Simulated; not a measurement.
Values are calculated unless marked as measured or tabulated.
Neutral moscovium, configuration [Rn] 5f14 6d10 7p(up 1.5, down 1.5) 7s(up 1, down 1) (fractional occupations, a model configuration).

Level of theory: scalar-relativistic Kohn-Sham, PBEsol, spin-polarised, spherical densities, point nucleus (a radial shooting solver on a logarithmic mesh with Libxc functionals).

Energy parts (hartree):
total: -50646.2199
kinetic: 70708.6656
electron-nucleus: -138410.3280
Hartree: 17766.3019
exchange-correlation: -710.8594

Orbitals (lengths in bohr, moments of r in powers of bohr; <r^-3> diverges for s and p1/2):
1s: occ. 2; eigenvalue (hartree) -7685.444; <r> 0.009178; <r^4> 5.032e-08
2s: occ. 2; eigenvalue (hartree) -1587.918; <r> 0.03871; <r^4> 6.004e-06
2p: occ. 6; eigenvalue (hartree) -1154.037; <r> 0.04014; <r^-3> 132900; <r^4> 8.058e-06
3s: occ. 2; eigenvalue (hartree) -428.1480; <r> 0.1018; <r^4> 0.0002172
3p: occ. 6; eigenvalue (hartree) -313.2047; <r> 0.1132; <r^-3> 35410; <r^4> 0.0003489
3d: occ. 10; eigenvalue (hartree) -250.1947; <r> 0.1048; <r^-3> 2961; <r^4> 0.0002848
4s: occ. 2; eigenvalue (hartree) -124.1448; <r> 0.2172; <r^4> 0.004051
4p: occ. 6; eigenvalue (hartree) -87.14796; <r> 0.2480; <r^-3> 10410; <r^4> 0.007029
4d: occ. 10; eigenvalue (hartree) -63.21424; <r> 0.2563; <r^-3> 823.3; <r^4> 0.008577
4f: occ. 14; eigenvalue (hartree) -41.49823; <r> 0.2426; <r^-3> 193.3; <r^4> 0.007655
5s: occ. 2; eigenvalue (hartree) -33.28069; <r> 0.4266; <r^4> 0.05729
5p: occ. 6; eigenvalue (hartree) -20.91115; <r> 0.5006; <r^-3> 3040; <r^4> 0.1106
5d: occ. 10; eigenvalue (hartree) -12.09862; <r> 0.5625; <r^-3> 214.5; <r^4> 0.1862
5f: occ. 14; eigenvalue (hartree) -4.10268; <r> 0.6561; <r^-3> 38.15; <r^4> 0.4026
6s: occ. 2; eigenvalue (hartree) -6.59586; <r> 0.8556; <r^4> 0.9218
6p: occ. 6; eigenvalue (hartree) -3.15159; <r> 1.077; <r^-3> 654.8; <r^4> 2.406
6d: occ. 10; eigenvalue (hartree) -0.79566; <r> 1.471; <r^-3> 29.74; <r^4> 9.936
7s: occ. 2; eigenvalue (hartree) -0.69579; <r> 2.035; <r^4> 32.52
7p: occ. 3; eigenvalue (hartree) -0.15592; <r> 3.274; <r^-3> 52.59; <r^4> 260.4

The highest occupied level is 7p at -4.243 eV. Summed over all electrons, <r^2> = 95.69 bohr^2, which gives a Langevin (diamagnetic) susceptibility term of -75.8 x 10^-6 cm^3/mol. The density falls to 0.001 e/bohr^3 at r = 4.92 bohr.

Time and hardware: the calculation behind this took 0.44 s of wall time on one thread (processor not recorded).
